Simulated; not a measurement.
Compare A (`F[SiH]1CN1CS`) with its isomer B (`N=CC(F)([SiH3])S`).

Gas-phase electronic energies from the program, PBE0-D4/def2-TZVP geometries. CCSD(T)/CBS adds triple-zeta CCSD(T) − MP2 to the extrapolated MP2 energy (def2 sets, frozen cores). Functionals use def2-TZVPP. One conformer a species, not always the lowest.

Question: Which isomer does CCSD(T)/CBS put lower? Give the gap. (Estimate.)

Answer: the program gave: A, by 181.2 kJ/mol.

Question: Give E(B) − E(A) in kJ/mol with B2PLYP, PBE-D4, MP2/def2-TZVPP, PBE0-D4, r2SCAN-D4, CCSD(T)/def2-TZVPP, HF/def2-TZVPP. (Estimate.)

Answer: Computed: B2PLYP 179.2, PBE-D4 169.8, MP2/def2-TZVPP 194.5, PBE0-D4 182.6, r2SCAN-D4 180.3, CCSD(T)/def2-TZVPP 173.5, HF/def2-TZVPP 172.9. None reverses the order clearly.

Largest T1 diagnostic: 0.013.

From PBE to PBE0 (25 % exact exchange), in def2-TZVPP and without D4, E(B) − E(A) moves by +12.7 kJ/mol.

Wall-clock times of runs on species here: PBE0-D4/def2-TZVP relaxation (2 runs), 31 to 32 s each. They ran on one NVIDIA H100 GPU, with 2 threads of AMD EPYC 7R13. Shared hosts and GPUs; development build.
